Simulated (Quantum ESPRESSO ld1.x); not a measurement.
The numbers below are computed, except where a source is named.
Question: The aim is the radium ion Ra+ in [Rn] 7s1. What will ld1.x (Quantum ESPRESSO 7.5) do with this input?

```
 &input
    zed=88.0,
    iswitch=1,
    rel=2,
    dft='PBESOL',
    config='[Rn] 7s1',
    cau_fact=79.03,
    prefix='ld1',
    max_out_wfc=37,
    file_charge='ld1.rho',
 /
```

Answer: Crashed. The program stops in dirsol with "no classical turning point found": with c below Z the Dirac equation of a point nucleus has no 1s solution.

Output (excerpt):

```
     Program LD1 v.7.5 starts

 %%%%%%%%%%%%%%%%%%%%%%%%%%%%%%%%%%%%%%%%%%%%%%%%%%%%%%%%%%%%%%%%%%%%%%%%%%%%%%
     Error in routine dirsol (1):
     no classical turning point found
 %%%%%%%%%%%%%%%%%%%%%%%%%%%%%%%%%%%%%%%%%%%%%%%%%%%%%%%%%%%%%%%%%%%%%%%%%%%%%%

     stopping ...
```

Run on one thread of a shared host, so times are rough (Intel(R) Xeon(R) Processor @ 2.60GHz): 0.53 s of CPU time, 0.55 s wall.
